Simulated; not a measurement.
Cu(amdMe)(CNtBu) (C₉H₁₈CuN₃). Charge 0, multiplicity 1. Geometry PBE-D4/def2-SVP.

Cartesian coordinates in Å:
```
Cu 0.824 -0.033 0.274
N 2.219 0.671 1.594
C 2.479 1.528 2.716
C 3.162 -0.079 1.012
C 4.602 -0.117 1.472
N 2.694 -0.813 -0.004
C 3.516 -1.710 -0.765
H 2.886 0.993 3.611
H 1.535 2.010 3.041
H 3.196 2.360 2.496
H 4.747 -0.926 2.219
H 4.903 0.834 1.952
H 5.291 -0.321 0.629
H 2.896 -2.227 -1.525
H 4.000 -2.513 -0.152
H 4.343 -1.204 -1.326
C -0.879 0.014 -0.275
N -2.010 0.049 -0.642
C -3.371 0.097 -1.090
C -3.389 -0.134 -2.615
C -4.155 -1.013 -0.363
C -3.948 1.485 -0.744
H -2.956 -1.121 -2.867
H -4.432 -0.100 -2.987
H -2.804 0.648 -3.137
H -5.213 -1.000 -0.690
H -4.123 -0.862 0.734
H -3.727 -2.009 -0.592
H -3.369 2.286 -1.244
H -3.915 1.661 0.349
H -5.001 1.549 -1.081
```

B3LYP takes the VWN-RPA correlation. Single mean-field runs in def2-TZVP are fitted with def2-universal-jkfit.

(1) Estimate the orbital energies around the gap (eV) with HF/STO-3G, PBE-D4/def2-TZVP, r2SCANh-D4/def2-TZVP, B3LYP-D4/def2-TZVP, PBE0-D4/def2-SVP.

Results:

(1) 
```tsv
orbital	HF/STO-3G	PBE-D4/def2-TZVP	r2SCANh-D4/def2-TZVP	B3LYP-D4/def2-TZVP	PBE0-D4/def2-SVP
HOMO−9	-12.48	-8.26	-9.09	-9.48	-9.69
HOMO−8	-12.43	-7.07	-7.82	-8.24	-8.32
HOMO−7	-11.29	-7.03	-7.81	-8.18	-8.30
HOMO−6	-10.87	-6.14	-6.89	-7.39	-7.46
HOMO−5	-10.71	-5.61	-6.43	-7.12	-7.19
HOMO−4	-10.44	-5.50	-6.36	-6.91	-7.00
HOMO−3	-9.39	-5.35	-6.10	-6.67	-6.71
HOMO−2	-9.00	-5.04	-5.85	-6.39	-6.46
HOMO−1	-6.44	-4.47	-5.10	-5.51	-5.52
HOMO	-2.15	-3.64	-4.19	-4.48	-4.48
LUMO	6.17	-1.29	-0.77	-0.58	-0.14
LUMO+1	7.81	-0.90	-0.40	-0.22	0.19
LUMO+2	8.08	-0.28	0.55	0.12	0.84
LUMO+3	9.88	0.27	0.93	0.85	1.56
LUMO+4	11.50	0.42	1.25	1.13	1.65
LUMO+5	13.87	0.90	1.85	1.42	2.28
```

Time and hardware: 5 timed runs behind this (inputs of 31 atoms) took 3.8 to 11 s of wall time each (median 4.7 s), on one NVIDIA H100 GPU, with 2 threads of AMD EPYC 7R13. For example: r2SCANh-D4/def2-TZVP single point, 4.3 s; B3LYP-D4/def2-TZVP single point, 4.7 s; PBE0-D4/def2-SVP single point, 5.5 s; PBE-D4/def2-TZVP single point, 11 s. The times give a sense of scale, and aren't a controlled comparison. The hosts and some GPUs were shared with other jobs. The program was a development build.
